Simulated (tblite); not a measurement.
Species: C₆H₁₂OP₂.
SMILES with atom numbers: `[CH3:1][O:2][CH2:3]/[P:4]=[P:5]\[CH:6]1[CH2:7][CH2:8][CH2:9]1` (hydrogens: H10, H11, H12 on C1; H13, H14 on C3; H15 on C6; H16, H17 on C7; H18, H19 on C8; H20, H21 on C9)

Computed with GFN2-xTB (tblite), gas phase: L-BFGS steps from a force-field or distance-geometry start until the largest atomic force falls under 0.01 eV/Å.

Step 16: E = -762.1674 eV
```
atom  x, y, z in Å  |  force x, y, z in eV/Å
C1      4.0555   -0.6300    0.2881   -0.013   0.032   0.015
O2      2.9839    0.0517    0.8959   -0.020  -0.026   0.043
C3      2.2653    0.9411    0.0863   -0.027  -0.058   0.049
P4      1.5252    0.0876   -1.4416    0.056  -0.003   0.027
P5     -0.4369   -0.3748   -1.2413    0.015  -0.030  -0.112
C6     -1.3435    0.2237    0.2948   -0.118   0.010   0.072
C7     -2.2403   -0.9200    0.8169    0.015   0.002   0.000
C8     -3.2996   -0.4770   -0.1976    0.096  -0.017  -0.031
C9     -2.6396    0.9063   -0.1999   -0.003   0.002   0.028
H10     3.7125   -1.3406   -0.4759   -0.070   0.058   0.033
H11     4.5395   -1.1777    1.0961    0.018  -0.004  -0.051
H12     4.7773    0.0513   -0.1761   -0.063   0.096   0.041
H13     2.8958    1.7741   -0.2707    0.002  -0.125  -0.005
H14     1.4846    1.3473    0.7333   -0.033   0.045  -0.015
H15    -0.7502    0.7587    1.0404    0.089  -0.016  -0.102
H16    -1.8515   -1.9356    0.7375   -0.048   0.017  -0.005
H17    -2.5714   -0.7319    1.8383    0.112  -0.035   0.004
H18    -3.1006   -0.9694   -1.1484   -0.207  -0.030  -0.050
H19    -4.3569   -0.5669    0.0578    0.183   0.077   0.063
H20    -3.0536    1.5564    0.5701   -0.004   0.030  -0.039
H21    -2.6046    1.4425   -1.1497    0.022  -0.024   0.035
```

Step 17: E = -762.1738 eV
```
atom  x, y, z in Å  |  force x, y, z in eV/Å
C1      4.0567   -0.6281    0.2899   -0.032   0.033   0.025
O2      2.9830    0.0530    0.8956   -0.036  -0.052   0.061
C3      2.2598    0.9403    0.0844    0.062  -0.080   0.154
P4      1.5252    0.0937   -1.4406    0.063  -0.049  -0.059
P5     -0.4351   -0.3733   -1.2456   -0.013  -0.053  -0.140
C6     -1.3407    0.2216    0.2897   -0.140  -0.003   0.055
C7     -2.2344   -0.9204    0.8154   -0.093  -0.030  -0.034
C8     -3.3010   -0.4752   -0.1924    0.082  -0.028  -0.055
C9     -2.6358    0.9059   -0.2008   -0.062  -0.014   0.016
H10     3.7140   -1.3403   -0.4712   -0.070   0.053  -0.009
H11     4.5403   -1.1782    1.0966    0.011   0.013  -0.028
H12     4.7797    0.0531   -0.1720   -0.068   0.096   0.030
H13     2.8928    1.7711   -0.2646    0.028  -0.049  -0.058
H14     1.4824    1.3462    0.7333   -0.072   0.053   0.012
H15    -0.7477    0.7550    1.0311    0.154   0.040  -0.016
H16    -1.8543   -1.9375    0.7300   -0.007  -0.007  -0.002
H17    -2.5628   -0.7365    1.8384    0.123  -0.022   0.006
H18    -3.1196   -0.9695   -1.1469   -0.172  -0.017  -0.007
H19    -4.3572   -0.5588    0.0716    0.193   0.077   0.076
H20    -3.0523    1.5594    0.5651    0.030   0.032  -0.033
H21    -2.6019    1.4355   -1.1530    0.021   0.006   0.007
```

Problem. Estimate the geometry and energy of step 18. (The exact step hangs on the optimiser's Hessian estimate; all steps are aligned on step 17, rigid shifts and turns removed.)

Solution. E = -762.1827 eV, largest force 0.289 eV/Å
```
atom  x, y, z in Å  |  force x, y, z in eV/Å
C1      4.0589   -0.6252    0.2935   -0.055   0.030   0.033
O2      2.9814    0.0538    0.8956   -0.054  -0.078   0.094
C3      2.2529    0.9392    0.0845    0.143  -0.090   0.235
P4      1.5264    0.1037   -1.4423    0.048  -0.104  -0.134
P5     -0.4326   -0.3719   -1.2559   -0.042  -0.053  -0.132
C6     -1.3388    0.2178    0.2824   -0.084  -0.020  -0.005
C7     -2.2277   -0.9226    0.8120   -0.177  -0.060  -0.069
C8     -3.3042   -0.4723   -0.1841    0.039  -0.032  -0.074
C9     -2.6316    0.9048   -0.2030   -0.102  -0.029  -0.011
H10     3.7173   -1.3401   -0.4640   -0.067   0.053  -0.061
H11     4.5409   -1.1780    1.0989    0.008   0.033   0.003
H12     4.7842    0.0560   -0.1648   -0.083   0.093   0.017
H13     2.8877    1.7691   -0.2554    0.055   0.029  -0.106
H14     1.4770    1.3438    0.7345   -0.098   0.051   0.038
H15    -0.7412    0.7497    1.0167    0.196   0.084   0.065
H16    -1.8587   -1.9413    0.7163    0.044  -0.040  -0.002
H17    -2.5455   -0.7452    1.8390    0.112  -0.008   0.014
H18    -3.1544   -0.9704   -1.1433   -0.106  -0.003   0.042
H19    -4.3556   -0.5437    0.0974    0.154   0.069   0.097
H20    -3.0475    1.5663    0.5561    0.054   0.035  -0.018
H21    -2.5980    1.4234   -1.1598    0.016   0.042  -0.026
```

The energy changes by -0.0088 eV. The first-order estimate −F·Δx gives -0.0117 eV and the mean of the old and new forces, exact on a quadratic surface, -0.0089 eV. The step makes an angle of 70° with the force vector and moves no atom by more than 0.035 Å.

The cost below is that of the whole relaxation. The run took 1.9 s of wall time on one thread of an Arm Neoverse V1, no GPU, on a shared host.
